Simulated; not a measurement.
Molecular dynamics of C2H9AlO2

Input:

```yaml
crystal:
  periodic: [false, false, false]
  atoms:
    - { symbol: Al, position_ang: [0.294, 0.151, -1.0042] }
    - { symbol: C, position_ang: [0.2302, 0.0967, 1.2872] }
    - { symbol: C, position_ang: [-1.0687, -0.5255, 0.8517] }
    - { symbol: O, position_ang: [0.9934, -1.2213, -1.5465] }
    - { symbol: O, position_ang: [-0.5521, 1.3903, -1.655] }
    - { symbol: H, position_ang: [1.1395, 0.6739, 0.3918] }
    - { symbol: H, position_ang: [1.8427, 1.097, -0.1664] }
    - { symbol: H, position_ang: [0.0532, 0.9181, 1.9799] }
    - { symbol: H, position_ang: [0.8488, -0.6342, 1.8092] }
    - { symbol: H, position_ang: [-1.1248, -0.6366, -0.3212] }
    - { symbol: H, position_ang: [-1.2195, -1.5397, 1.2117] }
    - { symbol: H, position_ang: [-1.9334, 0.0835, 1.1012] }
    - { symbol: H, position_ang: [1.4374, -1.9898, -1.8617] }
    - { symbol: H, position_ang: [-0.9409, 2.1367, -2.0779] }
magnetization:
  spin_polarized: true
basis:
  gaussian: { orbitals: STO-3G }
hamiltonian:
  xc: b3lyp
md:
  timestep: 0.5
  n_steps: 150
  ensemble: nve
  temperature: 300.0
  initial_velocities: maxwell_boltzmann
  seed: 304854
```

Launched with:

```bash
$ dft run input.yaml --threads 1 --pin off --max-ram 2048MiB --backend cpu --events-out ev --progress --plain --runs-dir out
```

It starts from a rough guess of a transition structure, not a stationary point.

Output, in part (one step line in 2, the closing report, with atoms numbered from 0):

```
md step     0: t =     0.00 fs  T =   300.0 K  F+E_penalty+E_count = -12744.46222860 eV  E_kin = 0.465336 eV  conserved = -12743.99689261 eV  (24 SCF iters)
md step     2: t =     1.00 fs  T =   319.2 K  F+E_penalty+E_count = -12744.48991939 eV  E_kin = 0.495085 eV  conserved = -12743.99483468 eV  (26 SCF iters)
md step     4: t =     2.00 fs  T =   443.1 K  F+E_penalty+E_count = -12744.68632228 eV  E_kin = 0.687345 eV  conserved = -12743.99897760 eV  (26 SCF iters)
md step     6: t =     3.00 fs  T =   544.2 K  F+E_penalty+E_count = -12744.84375927 eV  E_kin = 0.844146 eV  conserved = -12743.99961283 eV  (26 SCF iters)
md step     8: t =     4.00 fs  T =   583.5 K  F+E_penalty+E_count = -12744.90203868 eV  E_kin = 0.905038 eV  conserved = -12743.99700075 eV  (26 SCF iters)
md step    10: t =     5.00 fs  T =   642.7 K  F+E_penalty+E_count = -12744.99324854 eV  E_kin = 0.996978 eV  conserved = -12743.99627029 eV  (26 SCF iters)
md step    12: t =     6.00 fs  T =   753.3 K  F+E_penalty+E_count = -12745.16595971 eV  E_kin = 1.168489 eV  conserved = -12743.99747072 eV  (26 SCF iters)
md step    14: t =     7.00 fs  T =   877.0 K  F+E_penalty+E_count = -12745.35873751 eV  E_kin = 1.360255 eV  conserved = -12743.99848274 eV  (26 SCF iters)
md step    16: t =     8.00 fs  T =   989.4 K  F+E_penalty+E_count = -12745.53176992 eV  E_kin = 1.534634 eV  conserved = -12743.99713556 eV  (26 SCF iters)
md step    18: t =     9.00 fs  T =  1151.9 K  F+E_penalty+E_count = -12745.78257365 eV  E_kin = 1.786770 eV  conserved = -12743.99580383 eV  (25 SCF iters)
md step    20: t =    10.00 fs  T =  1398.7 K  F+E_penalty+E_count = -12746.17147911 eV  E_kin = 2.169525 eV  conserved = -12744.00195434 eV  (25 SCF iters)
md step    22: t =    11.00 fs  T =  1529.6 K  F+E_penalty+E_count = -12746.38325538 eV  E_kin = 2.372550 eV  conserved = -12744.01070578 eV  (25 SCF iters)
md step    24: t =    12.00 fs  T =  1292.4 K  F+E_penalty+E_count = -12746.01419579 eV  E_kin = 2.004707 eV  conserved = -12744.00948867 eV  (26 SCF iters)
md step    26: t =    13.00 fs  T =   950.2 K  F+E_penalty+E_count = -12745.45597296 eV  E_kin = 1.473806 eV  conserved = -12743.98216666 eV  (26 SCF iters)
md step    28: t =    14.00 fs  T =  1294.5 K  F+E_penalty+E_count = -12746.01084765 eV  E_kin = 2.007999 eV  conserved = -12744.00284910 eV  (27 SCF iters)
md step    30: t =    15.00 fs  T =  1772.8 K  F+E_penalty+E_count = -12746.76487153 eV  E_kin = 2.749893 eV  conserved = -12744.01497813 eV  (26 SCF iters)
md step    32: t =    16.00 fs  T =  1817.5 K  F+E_penalty+E_count = -12746.82238896 eV  E_kin = 2.819220 eV  conserved = -12744.00316888 eV  (25 SCF iters)
md step    34: t =    17.00 fs  T =  1720.1 K  F+E_penalty+E_count = -12746.66330139 eV  E_kin = 2.668053 eV  conserved = -12743.99524814 eV  (26 SCF iters)
md step    36: t =    18.00 fs  T =  1755.4 K  F+E_penalty+E_count = -12746.71878731 eV  E_kin = 2.722770 eV  conserved = -12743.99601691 eV  (26 SCF iters)
md step    38: t =    19.00 fs  T =  1913.5 K  F+E_penalty+E_count = -12746.96697026 eV  E_kin = 2.968000 eV  conserved = -12743.99896997 eV  (27 SCF iters)
md step    40: t =    20.00 fs  T =  2112.8 K  F+E_penalty+E_count = -12747.27461763 eV  E_kin = 3.277230 eV  conserved = -12743.99738759 eV  (25 SCF iters)
md step    42: t =    21.00 fs  T =  2400.0 K  F+E_penalty+E_count = -12747.72034379 eV  E_kin = 3.722735 eV  conserved = -12743.99760879 eV  (26 SCF iters)
md step    44: t =    22.00 fs  T =  2762.2 K  F+E_penalty+E_count = -12748.28890436 eV  E_kin = 4.284472 eV  conserved = -12744.00443191 eV  (26 SCF iters)
md step    46: t =    23.00 fs  T =  2974.8 K  F+E_penalty+E_count = -12748.62612245 eV  E_kin = 4.614332 eV  conserved = -12744.01179056 eV  (27 SCF iters)
md step    48: t =    24.00 fs  T =  2891.1 K  F+E_penalty+E_count = -12748.48376632 eV  E_kin = 4.484466 eV  conserved = -12743.99929993 eV  (26 SCF iters)
md step    50: t =    25.00 fs  T =  2954.8 K  F+E_penalty+E_count = -12748.57843330 eV  E_kin = 4.583202 eV  conserved = -12743.99523171 eV  (25 SCF iters)
md step    52: t =    26.00 fs  T =  3277.3 K  F+E_penalty+E_count = -12749.09360611 eV  E_kin = 5.083423 eV  conserved = -12744.01018318 eV  (26 SCF iters)
md step    54: t =    27.00 fs  T =  3388.8 K  F+E_penalty+E_count = -12749.26219356 eV  E_kin = 5.256460 eV  conserved = -12744.00573366 eV  (27 SCF iters)
md step    56: t =    28.00 fs  T =  3306.8 K  F+E_penalty+E_count = -12749.13174768 eV  E_kin = 5.129266 eV  conserved = -12744.00248187 eV  (26 SCF iters)
md step    58: t =    29.00 fs  T =  3145.5 K  F+E_penalty+E_count = -12748.88037158 eV  E_kin = 4.879014 eV  conserved = -12744.00135760 eV  (28 SCF iters)
md step    60: t =    30.00 fs  T =  2961.2 K  F+E_penalty+E_count = -12748.59197158 eV  E_kin = 4.593127 eV  conserved = -12743.99884484 eV  (28 SCF iters)
md step    62: t =    31.00 fs  T =  2841.6 K  F+E_penalty+E_count = -12748.40515832 eV  E_kin = 4.407632 eV  conserved = -12743.99752672 eV  (28 SCF iters)
md step    64: t =    32.00 fs  T =  2830.9 K  F+E_penalty+E_count = -12748.39018534 eV  E_kin = 4.391004 eV  conserved = -12743.99918117 eV  (29 SCF iters)
md step    66: t =    33.00 fs  T =  2859.0 K  F+E_penalty+E_count = -12748.43914826 eV  E_kin = 4.434710 eV  conserved = -12744.00443869 eV  (28 SCF iters)
md step    68: t =    34.00 fs  T =  2745.8 K  F+E_penalty+E_count = -12748.26702962 eV  E_kin = 4.259106 eV  conserved = -12744.00792404 eV  (27 SCF iters)
md step    70: t =    35.00 fs  T =  2456.2 K  F+E_penalty+E_count = -12747.80520189 eV  E_kin = 3.809896 eV  conserved = -12743.99530610 eV  (28 SCF iters)
md step    72: t =    36.00 fs  T =  2408.1 K  F+E_penalty+E_count = -12747.72874552 eV  E_kin = 3.735191 eV  conserved = -12743.99355432 eV  (28 SCF iters)
md step    74: t =    37.00 fs  T =  2657.1 K  F+E_penalty+E_count = -12748.12756583 eV  E_kin = 4.121543 eV  conserved = -12744.00602266 eV  (28 SCF iters)
md step    76: t =    38.00 fs  T =  2783.9 K  F+E_penalty+E_count = -12748.32562800 eV  E_kin = 4.318194 eV  conserved = -12744.00743409 eV  (28 SCF iters)
md step    78: t =    39.00 fs  T =  2674.9 K  F+E_penalty+E_count = -12748.15250400 eV  E_kin = 4.149119 eV  conserved = -12744.00338473 eV  (28 SCF iters)
md step    80: t =    40.00 fs  T =  2476.2 K  F+E_penalty+E_count = -12747.83820284 eV  E_kin = 3.840867 eV  conserved = -12743.99733583 eV  (28 SCF iters)
md step    82: t =    41.00 fs  T =  2411.3 K  F+E_penalty+E_count = -12747.73470763 eV  E_kin = 3.740162 eV  conserved = -12743.99454567 eV  (29 SCF iters)
md step    84: t =    42.00 fs  T =  2584.6 K  F+E_penalty+E_count = -12748.00616570 eV  E_kin = 4.009024 eV  conserved = -12743.99714133 eV  (27 SCF iters)
md step    86: t =    43.00 fs  T =  2895.0 K  F+E_penalty+E_count = -12748.49362456 eV  E_kin = 4.490567 eV  conserved = -12744.00305774 eV  (28 SCF iters)
md step    88: t =    44.00 fs  T =  3106.1 K  F+E_penalty+E_count = -12748.82690234 eV  E_kin = 4.817953 eV  conserved = -12744.00894904 eV  (28 SCF iters)
md step    90: t =    45.00 fs  T =  3016.2 K  F+E_penalty+E_count = -12748.68403384 eV  E_kin = 4.678435 eV  conserved = -12744.00559856 eV  (28 SCF iters)
md step    92: t =    46.00 fs  T =  2765.7 K  F+E_penalty+E_count = -12748.28425183 eV  E_kin = 4.289935 eV  conserved = -12743.99431669 eV  (27 SCF iters)
md step    94: t =    47.00 fs  T =  2718.8 K  F+E_penalty+E_count = -12748.21314328 eV  E_kin = 4.217160 eV  conserved = -12743.99598349 eV  (27 SCF iters)
md step    96: t =    48.00 fs  T =  2857.4 K  F+E_penalty+E_count = -12748.43506828 eV  E_kin = 4.432227 eV  conserved = -12744.00284161 eV  (28 SCF iters)
md step    98: t =    49.00 fs  T =  2944.9 K  F+E_penalty+E_count = -12748.57207118 eV  E_kin = 4.567893 eV  conserved = -12744.00417789 eV  (29 SCF iters)
md step   100: t =    50.00 fs  T =  2910.1 K  F+E_penalty+E_count = -12748.51582858 eV  E_kin = 4.513868 eV  conserved = -12744.00196106 eV  (29 SCF iters)
md step   102: t =    51.00 fs  T =  2823.2 K  F+E_penalty+E_count = -12748.37921075 eV  E_kin = 4.379164 eV  conserved = -12744.00004688 eV  (29 SCF iters)
md step   104: t =    52.00 fs  T =  2759.6 K  F+E_penalty+E_count = -12748.28022143 eV  E_kin = 4.280473 eV  conserved = -12743.99974838 eV  (28 SCF iters)
md step   106: t =    53.00 fs  T =  2732.1 K  F+E_penalty+E_count = -12748.23963052 eV  E_kin = 4.237785 eV  conserved = -12744.00184569 eV  (27 SCF iters)
md step   108: t =    54.00 fs  T =  2674.3 K  F+E_penalty+E_count = -12748.15187890 eV  E_kin = 4.148222 eV  conserved = -12744.00365731 eV  (28 SCF iters)
md step   110: t =    55.00 fs  T =  2543.5 K  F+E_penalty+E_count = -12747.94691822 eV  E_kin = 3.945278 eV  conserved = -12744.00163997 eV  (28 SCF iters)
md step   112: t =    56.00 fs  T =  2409.8 K  F+E_penalty+E_count = -12747.74000972 eV  E_kin = 3.737914 eV  conserved = -12744.00209610 eV  (27 SCF iters)
md step   114: t =    57.00 fs  T =  2274.1 K  F+E_penalty+E_count = -12747.53110534 eV  E_kin = 3.527360 eV  conserved = -12744.00374496 eV  (28 SCF iters)
md step   116: t =    58.00 fs  T =  2127.0 K  F+E_penalty+E_count = -12747.29776208 eV  E_kin = 3.299184 eV  conserved = -12743.99857801 eV  (27 SCF iters)
md step   118: t =    59.00 fs  T =  2098.6 K  F+E_penalty+E_count = -12747.25647928 eV  E_kin = 3.255180 eV  conserved = -12744.00129928 eV  (26 SCF iters)
md step   120: t =    60.00 fs  T =  2112.6 K  F+E_penalty+E_count = -12747.27938662 eV  E_kin = 3.276900 eV  conserved = -12744.00248673 eV  (27 SCF iters)
md step   122: t =    61.00 fs  T =  2108.7 K  F+E_penalty+E_count = -12747.26936575 eV  E_kin = 3.270861 eV  conserved = -12743.99850460 eV  (28 SCF iters)
md step   124: t =    62.00 fs  T =  2194.8 K  F+E_penalty+E_count = -12747.40168354 eV  E_kin = 3.404347 eV  conserved = -12743.99733683 eV  (28 SCF iters)
md step   126: t =    63.00 fs  T =  2406.9 K  F+E_penalty+E_count = -12747.73357517 eV  E_kin = 3.733430 eV  conserved = -12744.00014550 eV  (28 SCF iters)
md step   128: t =    64.00 fs  T =  2653.9 K  F+E_penalty+E_count = -12748.11812657 eV  E_kin = 4.116484 eV  conserved = -12744.00164278 eV  (28 SCF iters)
md step   130: t =    65.00 fs  T =  2870.7 K  F+E_penalty+E_count = -12748.45527160 eV  E_kin = 4.452740 eV  conserved = -12744.00253164 eV  (27 SCF iters)
md step   132: t =    66.00 fs  T =  2995.9 K  F+E_penalty+E_count = -12748.65439498 eV  E_kin = 4.646952 eV  conserved = -12744.00744315 eV  (27 SCF iters)
md step   134: t =    67.00 fs  T =  2886.3 K  F+E_penalty+E_count = -12748.48300112 eV  E_kin = 4.476958 eV  conserved = -12744.00604270 eV  (27 SCF iters)
md step   136: t =    68.00 fs  T =  2625.4 K  F+E_penalty+E_count = -12748.06804175 eV  E_kin = 4.072377 eV  conserved = -12743.99566452 eV  (28 SCF iters)
md step   138: t =    69.00 fs  T =  2547.3 K  F+E_penalty+E_count = -12747.94744122 eV  E_kin = 3.951219 eV  conserved = -12743.99622222 eV  (28 SCF iters)
md step   140: t =    70.00 fs  T =  2648.4 K  F+E_penalty+E_count = -12748.11168158 eV  E_kin = 4.108035 eV  conserved = -12744.00364700 eV  (27 SCF iters)
md step   142: t =    71.00 fs  T =  2678.3 K  F+E_penalty+E_count = -12748.15797652 eV  E_kin = 4.154296 eV  conserved = -12744.00368004 eV  (28 SCF iters)
md step   144: t =    72.00 fs  T =  2589.2 K  F+E_penalty+E_count = -12748.01790840 eV  E_kin = 4.016128 eV  conserved = -12744.00178007 eV  (28 SCF iters)
md step   146: t =    73.00 fs  T =  2449.3 K  F+E_penalty+E_count = -12747.79768961 eV  E_kin = 3.799174 eV  conserved = -12743.99851590 eV  (29 SCF iters)
md step   148: t =    74.00 fs  T =  2384.7 K  F+E_penalty+E_count = -12747.69438158 eV  E_kin = 3.699010 eV  conserved = -12743.99537134 eV  (30 SCF iters)
md step   150: t =    75.00 fs  T =  2485.4 K  F+E_penalty+E_count = -12747.85456145 eV  E_kin = 3.855119 eV  conserved = -12743.99944281 eV  (29 SCF iters)
Total energy: -12747.85481942 eV, -468.4750238072 hartree
Atom 0 at     1.156658     0.648855    -2.066737 Å, force    -2.801601    -2.418930    -0.383455 eV/Å
Atom 1 at    -0.369126    -0.302449     2.605263 Å, force     0.869440    -3.764089    -0.058282 eV/Å
Atom 2 at    -1.696091    -0.801560     1.793112 Å, force     0.459574     1.344545    -0.591344 eV/Å
Atom 3 at     0.809359    -1.123138    -1.656058 Å, force    -0.989233     5.154205     0.772269 eV/Å
Atom 4 at    -0.677196     1.061627    -1.684954 Å, force     3.304403     1.365565    -1.571616 eV/Å
Atom 5 at    -0.605675     0.695882     2.911799 Å, force    -0.079768     0.967867     1.411372 eV/Å
Atom 6 at     2.403944     1.504482    -2.868891 Å, force    -2.187078    -1.517143     1.560961 eV/Å
Atom 7 at     0.008177    -1.071822     3.468324 Å, force    -1.464785     2.545371    -2.103487 eV/Å
Atom 8 at     0.535342    -0.169845     1.926125 Å, force    -1.239221    -0.541747     0.397291 eV/Å
Atom 9 at    -1.437474    -0.819937     0.731845 Å, force     0.452667    -0.630283    -0.451117 eV/Å
Atom 10 at    -2.256877    -1.748533     2.008080 Å, force     0.948081     0.641611     0.579513 eV/Å
Atom 11 at    -2.419700     0.047546     1.766893 Å, force     0.064606    -0.559473     0.803650 eV/Å
Atom 12 at     1.177770    -1.971471    -1.987339 Å, force     1.939299    -0.928084    -1.279003 eV/Å
Atom 13 at    -0.869822     2.020555    -2.157726 Å, force     0.723615    -1.659414     0.913247 eV/Å
Dipole moment:     0.447295     0.190008    -0.237356 e Å
```

All steps were run. The conserved energy stayed within 1.3 meV per atom of its start (net change -0.18 meV per atom), so the integration is sound. The kinetic energy rose, since the run started high on the potential surface and went downhill. It ends in pieces (AlH3O2 + C2H6), so much of that is their flight and rotation, not heat. A run of 0.075 ps of so small a system gives no equilibrium averages. The orbitals were unrestricted but ended closed-shell. Limits of this set-up: minimal basis.

The planned step would form Al1–H7, C2–H6 and break Al1–C2, H6–H7. These pairs go: Al1–H7 2.00 → 1.71 Å, C2–H6 1.40 → 1.07 Å, Al1–C2 2.29 → 5.01 Å, H6–H7 0.99 → 6.57 Å. In the last frame they stand as after the step (other bonds may differ from the relaxed reactants and products). Also parted: Al1–C3 2.40 → 5.01 Å, Al1–H6 1.71 → 5.28 Å, Al1–H10 1.76 → 4.09 Å. It ends as AlH3O2 + C2H6. Pairs count as bonded within 1.25 times the sum of covalent radii (0.12 Å more for H–H).

Last frame:

```xyz
14
Properties=species:S:1:pos:R:3
Al 1.157 0.649 -2.067
C -0.369 -0.302 2.605
C -1.696 -0.802 1.793
O 0.809 -1.123 -1.656
O -0.677 1.062 -1.685
H -0.606 0.696 2.912
H 2.404 1.504 -2.869
H 0.008 -1.072 3.468
H 0.535 -0.170 1.926
H -1.438 -0.820 0.732
H -2.257 -1.748 2.008
H -2.420 0.048 1.767
H 1.178 -1.972 -1.987
H -0.870 2.021 -2.158
```

Run time: 8.4 min on 1 thread of Arm Neoverse V2, on a shared host, peak memory 0.14 GiB.
